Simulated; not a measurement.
Cn70+, configuration [Kr] 4d5 5s1 (not the ground configuration).

Calculated with a radial shooting solver on a logarithmic mesh with Libxc functionals: scalar-relativistic Kohn-Sham, PBE, spin-polarised, spherical densities, point nucleus; open shells are filled with parallel spins first (spin-orbit coupling, left out, can overturn this in heavy ions).

Energy parts (eV):
total: -1162596.01
kinetic: 1610416.49
electron-nucleus: -2950857.89
Hartree: 191372.64
exchange-correlation: -13527.26

Orbitals (lengths in bohr, moments of r in powers of bohr; r(max) is where P^2 peaks; r(90%) holds 90 % of the orbital's charge):
| orbital | occ. | eigenvalue (eV) | <r^2> | r(90%) | <r> | r(max) |
|---|---|---|---|---|---|---|
| 1s up | 1 | -198238.6 | 0.0001383 | 0.0186 | 0.009712 | 0.005187 |
| 1s down | 1 | -198237.2 | 0.0001383 | 0.0186 | 0.009712 | 0.005187 |
| 2s up | 1 | -43900.51 | 0.002013 | 0.0648 | 0.04087 | 0.03400 |
| 2s down | 1 | -43890.74 | 0.002013 | 0.0648 | 0.04086 | 0.03400 |
| 2p up | 3 | -33810.72 | 0.002127 | 0.0684 | 0.04153 | 0.03184 |
| 2p down | 3 | -33801.25 | 0.002127 | 0.0684 | 0.04152 | 0.03184 |
| 3s up | 1 | -14870.01 | 0.01293 | 0.156 | 0.1061 | 0.09831 |
| 3s down | 1 | -14863.97 | 0.01293 | 0.156 | 0.1060 | 0.09833 |
| 3p up | 3 | -12153.45 | 0.01553 | 0.173 | 0.1156 | 0.1072 |
| 3p down | 3 | -12147.10 | 0.01552 | 0.173 | 0.1156 | 0.1072 |
| 3d up | 5 | -10606.51 | 0.01314 | 0.164 | 0.1063 | 0.08859 |
| 3d down | 5 | -10597.22 | 0.01313 | 0.163 | 0.1063 | 0.08865 |
| 4s up | 1 | -6885.518 | 0.05205 | 0.305 | 0.2148 | 0.2113 |
| 4s down | 1 | -6860.096 | 0.05202 | 0.305 | 0.2147 | 0.2111 |
| 4p up | 3 | -5911.785 | 0.06301 | 0.337 | 0.2357 | 0.2334 |
| 4p down | 3 | -5886.236 | 0.06304 | 0.337 | 0.2357 | 0.2333 |
| 4d up | 5 | -5298.295 | 0.06345 | 0.342 | 0.2354 | 0.2307 |
| 4d down | 0 | -5272.505 | 0.06350 | 0.343 | 0.2354 | 0.2307 |
| 5s up | 1 | -3923.911 | 0.1529 | 0.514 | 0.3696 | 0.3801 |
| 5s down | 0 | -3907.077 | 0.1533 | 0.514 | 0.3701 | 0.3807 |
| 5p up | 0 | -3486.200 | 0.1817 | 0.560 | 0.4021 | 0.4169 |
| 5p down | 0 | -3470.732 | 0.1821 | 0.561 | 0.4026 | 0.4175 |
| 6s up | 0 | -2538.621 | 0.3588 | 0.777 | 0.5669 | 0.6047 |
| 6s down | 0 | -2524.716 | 0.3605 | 0.779 | 0.5682 | 0.6057 |

The highest occupied level is 5s up at -3923.9 eV. The configuration is held as typed, so some empty levels lie below it. The density falls to 0.001 e/bohr^3 at r = 0.80 bohr. Summed over all electrons, <r^2> = 1.220 bohr^2, which gives a Langevin (diamagnetic) susceptibility term of -0.966 x 10^-6 cm^3/mol.

The run behind this needed 0.2 s of wall time on one thread (processor not recorded).
